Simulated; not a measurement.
Two isomers of C2H8N2Si: A = `C[SiH2]C(=N)N`, B = `NC(N)=C[SiH3]`.

Isolated molecules relaxed with PBE0-D4/def2-TZVP; ΔE leaves out vibrations. CBS: MP2 limit from def2 TZ/QZ plus the TZ coupled-cluster correction, frozen cores. DFT in def2-TZVPP. B3LYP here is the variant with VWN-RPA as its local correlation; programs differ in this. One conformer a species, not always the lowest.

Which is lower in electronic energy at CCSD(T)/CBS, and by how much? (Best estimate.)

Computed: A, by 30.5 kJ/mol.

Give E(B) − E(A) in kJ/mol with B3LYP, PBE0-D4, CCSD(T)/def2-TZVPP, ωB97M-V, HF/def2-TZVPP, CCSD/def2-TZVPP, B2PLYP. (An estimate is asked.)

Computed: B3LYP 30.7, PBE0-D4 24.6, CCSD(T)/def2-TZVPP 31.8, ωB97M-V 29.8, HF/def2-TZVPP 24.7, CCSD/def2-TZVPP 30.5, B2PLYP 31.4. None reverses the order clearly.

Largest T1 diagnostic: 0.013.

From PBE to PBE0 (25 % exact exchange), in def2-TZVPP and without D4, E(B) − E(A) moves by −5.2 kJ/mol. In def2-TZVPP, CCSD(T) changes the Hartree–Fock value by +7.1 kJ/mol (the triples alone add +1.2 kJ/mol) and MP2 changes it by +4.8 kJ/mol.

Wall-clock times of runs on species here (13 atoms): PBE0-D4/def2-TZVPP single point (2 runs), 3.1 to 3.3 s each; CCSD(T)/def2-TZVPP single point (2 runs), 3.7 to 4.1 min each. They ran on 4 threads of Arm Neoverse V1. The hosts were shared with other jobs. The program was a development build.
